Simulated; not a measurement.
Sr I, 38 electrons, occupied as [Kr] 5s2 (the NIST ground configuration).

Method: Dirac Kohn-Sham, LDA (Slater exchange, Perdew-Wang correlation), spin-unpolarised, spherical densities, point nucleus; speed of light set to 685.18 atomic units (5 times the physical value, a model run); computed with a radial shooting solver on a logarithmic mesh with Libxc functionals.

Energy parts (eV):
| part | energy |
|---|---|
| total | -85205.346 |
| kinetic | 85236.823 |
| electron-nucleus | -203359.365 |
| Hartree | 35632.957 |
| exchange-correlation | -2715.761 |

Orbitals (lengths in bohr, moments of r in powers of bohr):
orbital,occ.,eigenvalue (eV),<r^4>,small-component weight
1s1/2,2,-15600.84,0.00001187,7.47e-04
2s1/2,2,-2084.222,0.002331,1.49e-04
2p1/2,2,-1900.333,0.001587,1.49e-04
2p3/2,4,-1897.719,0.001592,1.49e-04
3s1/2,2,-320.7801,0.1332,3.74e-05
3p1/2,2,-253.4768,0.1456,3.54e-05
3p3/2,4,-253.0779,0.1460,3.54e-05
3d3/2,4,-130.9081,0.1845,3.09e-05
3d5/2,6,-130.8343,0.1847,3.09e-05
4s1/2,2,-39.6452,7.338,7.17e-06
4p1/2,2,-23.0006,13.58,5.60e-06
4p3/2,4,-22.9554,13.63,5.59e-06
5s1/2,2,-3.5899,729.9,8.00e-07

The highest occupied level is 5s1/2 at -3.590 eV. The density falls to 0.001 e/bohr^3 at r = 5.27 bohr.

Run time: the calculation behind this took 0.08 s of wall time on one thread (processor not recorded).
